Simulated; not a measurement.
Cm+, configuration [Hg] 5f7 6p5.5 7s2 6f0.5 (fractional occupations, a model configuration). Calculated with a radial shooting solver on a logarithmic mesh with Libxc functionals: Dirac Kohn-Sham, BP86, spin-unpolarised, spherical densities, finite nucleus; open shells are shared between the two j in proportion to 2j + 1; Fermi nuclear charge, rms radius 5.8153 fm.

Radial electron density D(r) = 4 pi r^2 rho(r):

r (bohr)   D(r) (e/bohr)
0.0007404          19.70
0.0008829          24.74
0.001053           30.88
0.001245           37.92
0.001485           46.64
0.001771           56.84
0.002112           68.51
0.002498           80.90
0.002979           94.88
0.003552           109.3
0.004202           122.8
0.00501            135.5
0.005974           145.4
0.007067           151.2
0.008427           152.7
0.01005            149.5
0.01198            143.0
0.01418            136.4
0.0169             133.1
0.02016            137.0
0.02384            148.7
0.02843            166.4
0.0339             182.3
0.0401             187.8
0.04782            179.5
0.05702            162.9
0.068              152.5
0.08044            158.6
0.09592            176.3
0.1144             183.8
0.1353             166.4
0.1613             133.8
0.1924             116.5
0.2276             124.8
0.2714             135.5
0.3236             120.4
0.3859             84.77
0.4565             57.13
0.5443             46.54
0.649              43.74
0.7678             37.51
0.9155             27.90
1.092              19.91
1.291              14.63
1.54               10.13
1.836              6.238
2.19               3.474
2.59               2.010
3.089              1.244
3.683             0.7681
4.357             0.4203
5.195             0.1877
6.195            0.08967
7.328            0.06694
8.738            0.06200
10.42            0.05045
12.43            0.03048
14.7             0.01295
17.53           0.003297
20.9           0.0005071

D(r) has 4 maxima, at r = 0.00810, 0.0395, 0.111, 0.271 bohr, and minima at 0.0170, 0.0696, 0.195 bohr, inside which lie 2.10, 10.85, 30.23 electrons.

Run time: the run behind this needed 0.27 s of wall time on one thread (processor not recorded).
